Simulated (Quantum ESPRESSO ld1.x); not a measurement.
All-electron atom: Ra+ in [Rn] 7s1. All-electron calculation, Dirac Kohn-Sham, revPBE, spin-unpolarised, spherical densities, point nucleus. Program: ld1.x of Quantum ESPRESSO 7.5.

Normalised radial functions P(r) = r R(r) (large component), r in bohr:

```
   r/bohr * 5d3/2, o 6p3/2 (the largest magnitude, 1.17, reaches the edge; | marks zero, & curves that meet)
 0.001489                             &
 0.002051                             &
 0.002825                             &
  0.00389                             &
 0.005357                             &
 0.007437                             *o
  0.01024                             *o
   0.0141                             |*o
  0.01942                             |*o
  0.02675                             | *o
  0.03683                             |  o*
  0.05072                             | o    *
  0.06985                            o|        *
   0.0962                         o   |         *
   0.1325                         o   |     *
   0.1824                         *   o
   0.2512                *            |    o
    0.346                 *           |    o
   0.4765                          o  |  *
   0.6562                    o        |                    *
   0.9036                         o   |                          *
    1.254                             |        o         *
    1.727                             |       *         o
    2.379                             | *             o
    3.276                             *        o
    4.512                             *  o
    6.213                             &
    8.556                             &
    11.78                             &
```

5d3/2: eigenvalue -77.759 eV, 2 radial nodes at r = 0.163, 0.454 bohr, <r> = 0.979 bohr, 90 % of the charge inside 1.44 bohr. 6p3/2: eigenvalue -20.653 eV, 4 radial nodes at r = 0.0658, 0.186, 0.431, 1.01 bohr, <r> = 2.16 bohr, 90 % of the charge inside 3.13 bohr.

The calculation behind this needed 0.82 s of wall time on one thread (processor not recorded).
